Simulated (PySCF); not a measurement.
Isomers of C2H11NSi2. Theory: PBE0-D3(BJ)/def2-SVP geometry optimisation, gas phase (PySCF). One conformer each; no zero-point energy, no entropy. No frequencies were run at this level. Point groups hold within 0.08 Å.

**Question.** Order them by energy at this level, lowest first, and give relative energies in kcal/mol.
A. `[CH3:1][NH:2][SiH2:3][SiH2:4][CH3:5]` with C1–N2–Si3–Si4 -166°, N2–Si3–Si4–C5 60°
B. `[CH3:1][CH2:2][SiH2:3][SiH2:4][NH2:5]` with C1–C2–Si3–Si4 52°, C2–Si3–Si4–N5 36°, Si3–Si4–N5–H 52° and -171°
C. `[CH3:1][SiH:2]([CH3:3])[SiH2:4][NH2:5]` with C1–Si2–Si4–N5 60°, Si2–Si4–N5–H -169° and 55°
D. `[CH3:1][CH2:2][SiH2:3][NH:4][SiH3:5]` with C1–C2–Si3–N4 179°, C2–Si3–N4–Si5 120°
E. `[CH3:1][CH2:2][NH:3][SiH2:4][SiH3:5]` with C1–C2–N3–Si4 84°, C2–N3–Si4–Si5 43°
F. `[CH3:1][N:2]([CH3:3])[SiH2:4][SiH3:5]` with C1–N2–Si4–Si5 78°
G. `[CH3:1][NH:2][SiH2:3][CH2:4][SiH3:5]` with C1–N2–Si3–C4 -64°, N2–Si3–C4–Si5 -42°
H. `[CH3:1][CH2:2][Si@@H:3]([NH2:4])[SiH3:5]` with C1–C2–Si3–N4 60°, C2–Si3–N4–H -59° and 165°
I. `[CH3:1][CH2:2][N:3]([SiH3:4])[SiH3:5]` with C1–C2–N3–Si4 84°

**Answer.** D (0.0), C (1.4), H (10.3), B (11.1), I (13.6), G (15.0), A (16.6), E (22.4), F (29.5).

As drawn, the lowest has an N–H bond and an Si–C bond, which the highest lacks; the highest has an Si–Si bond, which the lowest lacks. Neighbours under 2.5 kcal/mol apart (CC[SiH2]N[SiH3] and C[SiH](C)[SiH2]N; CC[Si@@H](N)[SiH3] and CC[SiH2][SiH2]N; CC[SiH2][SiH2]N and CCN([SiH3])[SiH3]; CCN([SiH3])[SiH3] and CN[SiH2]C[SiH3]; others) can change places with a better method, another conformer or zero-point energy.

```tsv
SMILES	E (Eh)	E rel (kcal/mol)	dipole (D)	point group	A, B, C (MHz)
CC[SiH2]N[SiH3]	-715.92756	0.0	1.32	C1	10268, 1086, 1065
C[SiH](C)[SiH2]N	-715.92533	1.4	1.59	–	3714, 1795, 1621
CC[Si@@H](N)[SiH3]	-715.91114	10.3	1.49	C1	4702, 1603, 1305
CC[SiH2][SiH2]N	-715.90979	11.1	1.63	C1	3737, 1884, 1489
CCN([SiH3])[SiH3]	-715.90585	13.6	0.87	near Cs	2804, 2724, 1560
CN[SiH2]C[SiH3]	-715.90360	15.0	1.08	C1	3939, 1915, 1491
CN[SiH2][SiH2]C	-715.90114	16.6	1.34	C1	5355, 1415, 1235
CCN[SiH2][SiH3]	-715.89191	22.4	1.52	C1	4449, 1562, 1326
CN(C)[SiH2][SiH3]	-715.88054	29.5	1.11	–	4591, 1552, 1536
```

**Question.** How do the relative energies change in single points at PBE0/pcSseg-1 (no added dispersion term) on the same geometries?

**Answer.** 
```
            SMILES  PBE0-D3(BJ)/def2-SVP (kcal/mol)  PBE0/pcSseg-1 (kcal/mol)  shift
   CC[SiH2]N[SiH3]                              0.0                       0.0    0.0
  C[SiH](C)[SiH2]N                              1.4                       0.6   -0.8
CC[Si@@H](N)[SiH3]                             10.3                       9.9   -0.4
   CC[SiH2][SiH2]N                             11.1                      11.4   +0.3
 CCN([SiH3])[SiH3]                             13.6                      15.2   +1.6
   CN[SiH2]C[SiH3]                             15.0                      15.9   +0.9
   CN[SiH2][SiH2]C                             16.6                      16.5   -0.1
   CCN[SiH2][SiH3]                             22.4                      23.2   +0.8
 CN(C)[SiH2][SiH3]                             29.5                      30.5   +1.0
```

Each column counts from its own lowest isomer. The order is unchanged; the largest shift is 1.6 kcal/mol.

Wall-clock times with 16 atoms in the input: PBE0/pcSseg-1 NMR shielding (9 runs), 12 to 30 s each; PBE0-D3(BJ)/def2-SVP geometry optimisation (9 runs), 44 s to 1.8 min each. They ran on one thread of various Arm Neoverse processors (where recorded). The times give a sense of scale, and aren't a controlled comparison. Some hosts were shared with other jobs.
